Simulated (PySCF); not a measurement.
Someone meant to run CASSCF/STO-3G (PySCF) with 8 active electrons on Cl2Ni (SMILES [Cl][Ni][Cl]), triplet, geometry from GFN2-xTB (such geometries of metal compounds can be far from the true shape).

Input for PySCF:
```python
from pyscf import gto, scf, mcscf
import numpy

mol = gto.Mole()
mol.atom = '''
    Ni    0.000000    0.000000    0.000000
    Cl    0.000000    0.000000    1.934827
    Cl   -0.000000   -0.000000   -1.934827
'''
mol.basis = 'sto-3g'
mol.charge = 0
mol.spin = 2
mol.verbose = 4
mol.build()

mf = scf.ROHF(mol)
mf.kernel()
mc = mcscf.CASSCF(mf, 37, 8)
mc.fix_spin_(ss=2.0)
mc.kernel()
occ = numpy.linalg.eigvalsh(mc.fcisolver.make_rdm1(mc.ci, mc.ncas, mc.nelecas))[::-1]
ss = mc.fcisolver.spin_square(mc.ci, mc.ncas, mc.nelecas)[0]
print('natural occupations', occ.round(4), ' <S^2>', round(ss, 4))
```

The log (banner, timings and long lists left out):

```

cycle= 24 E= -2398.85560404622  delta_E= 0.007  |g|= 0.0235  |ddm|= 0.384

WARN: HOMO -0.0169864148585818 >= LUMO -0.0396857021146844

cycle= 25 E= -2398.8558391359  delta_E= -0.000235  |g|= 0.00758  |ddm|= 0.087

WARN: HOMO -0.0182604853818662 >= LUMO -0.0421803227374492

cycle= 26 E= -2398.85586352911  delta_E= -2.44e-05  |g|= 0.00189  |ddm|= 0.00924

WARN: HOMO -0.0187050994531739 >= LUMO -0.0433822058633606

cycle= 27 E= -2398.85587287  delta_E= -9.34e-06  |g|= 0.00147  |ddm|= 0.0153

WARN: HOMO -0.0186969877218095 >= LUMO -0.043502293507188

cycle= 28 E= -2398.85586422381  delta_E= 8.65e-06  |g|= 0.000356  |ddm|= 0.0117

WARN: HOMO -0.0186868053490432 >= LUMO -0.0434877634395444

cycle= 29 E= -2398.85586404073  delta_E= 1.83e-07  |g|= 0.000271  |ddm|= 0.00263

WARN: HOMO -0.0186642714672177 >= LUMO -0.0434621300145599

cycle= 30 E= -2398.85586376117  delta_E= 2.8e-07  |g|= 6.03e-05  |ddm|= 0.00219

WARN: HOMO -0.018673335134974 >= LUMO -0.0434591010791817

cycle= 31 E= -2398.85586375901  delta_E= 2.16e-09  |g|= 7.38e-06  |ddm|= 0.000218

WARN: HOMO -0.0186746935818357 >= LUMO -0.0434589797484578

cycle= 32 E= -2398.85586375905  delta_E= -4.27e-11  |g|= 4.09e-06  |ddm|= 5.01e-05

WARN: HOMO -0.0186745980576555 >= LUMO -0.0434583839728286

Extra cycle  E= -2398.85586376229  delta_E= -3.23e-09  |g|= 2.98e-05  |ddm|= 0.000239
converged SCF energy = -2398.85586376229
Traceback (most recent call last):
  File "input.py", line 20, in <module>
    mc.kernel()
  File "site-packages/pyscf/mcscf/mc1step.py", line 870, in kernel
  File "site-packages/pyscf/mcscf/casci.py", line 878, in check_sanity
AssertionError
```

### Question
What went wrong, and how is it mended?

### Answer
The active space reaches past the basis: STO-3G gives 36 orbitals here and 27 are core, so at most 9 can be active. The run stops with an error: `AssertionError`. Mend: 9 orbitals.
```diff
 mf.kernel()
-mc = mcscf.CASSCF(mf, 37, 8)
+mc = mcscf.CASSCF(mf, 9, 8)
 mc.fix_spin_(ss=2.0)
```
The mended run converges to -2399.50136 Eh. It starts from the same ROHF solution, which is not the lowest one (HOMO above LUMO; an earlier cycle reached -2399.170 Eh), and whether the CASSCF state is the lowest triplet was not checked.
